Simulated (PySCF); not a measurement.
Input for PySCF:
```python
from pyscf import gto, scf, cc

mol = gto.M(
    atom='''
B    -0.764059   -0.919052    0.151780
H    -0.350209   -1.950626    0.505845
H    -1.894936   -0.733619   -0.064508
S     0.404248    0.370487   -0.047280
H    -0.402527    1.351719   -0.443755
''',
    basis='aug-cc-pvdz',
    charge=0,
    spin=0,
    verbose=4,
    max_memory=1800,
)

mf = scf.RHF(mol)
mf.kernel()

mycc = cc.CCSD(mf, frozen=6)
mycc.kernel()
print('E(CCSD) = %.10f' % mycc.e_tot)
```

Question: What does this run give for the SCF-reference Mulliken (on the basis functions themselves) charges in atom order, SCF-reference dipole moment, T1 diagnostic, nuclear repulsion energy, SCF-reference HOMO-LUMO gap?

Answer: 
The SCF-reference Mulliken (on the basis functions themselves) charges in atom order is B1 -0.36, H2 0.28, H3 0.26, S4 -0.22, H5 0.04, the SCF-reference dipole moment is 0.93 D and the T1 diagnostic is 0.015. The nuclear repulsion energy is 43.5041 Eh and the SCF-reference HOMO-LUMO gap is 12.13 eV.
